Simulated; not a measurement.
The numbers below are computed, except where a source is named.
Question: The mean radii <r> (bohr) of the occupied orbitals of an atom or ion are listed with their occupations. Level of theory: scalar-relativistic Kohn-Sham, SCAN, spin-polarised, spherical densities, finite nucleus; meta-GGA in the generalised Kohn-Sham scheme; Fermi nuclear charge, rms radius of each element as measured or else 0.836 A^(1/3) + 0.57 fm (a radial shooting solver on a logarithmic mesh with Libxc functionals).

orbital  occ.      <r>
1s          2  0.01529
2s          2  0.06426
2p          6  0.05880
3s          2   0.1656
3p          6   0.1682
3d         10   0.1526
4s          2   0.3612
4p          6   0.3846
4d         10   0.3996
4f         14   0.4001
5s          2   0.7193

Name the element and its charge. Open shells, if any, are filled with parallel spins first.

Answer: Z = 85, astatine, charge +23: At23+ in [Kr] 4d10 4f14 5s2. The 1s radius gives Z: for a bare nucleus <r> = (2 gamma + 1)/(2Z) with gamma = sqrt(1 - (Z/c)^2), 0.01511 bohr for Z = 85, and screening makes it slightly larger (0.01529 here). The occupations add up to 62, and the charge is Z minus that.

Timing: the run behind this took 0.26 s of wall time on one thread (processor not recorded).
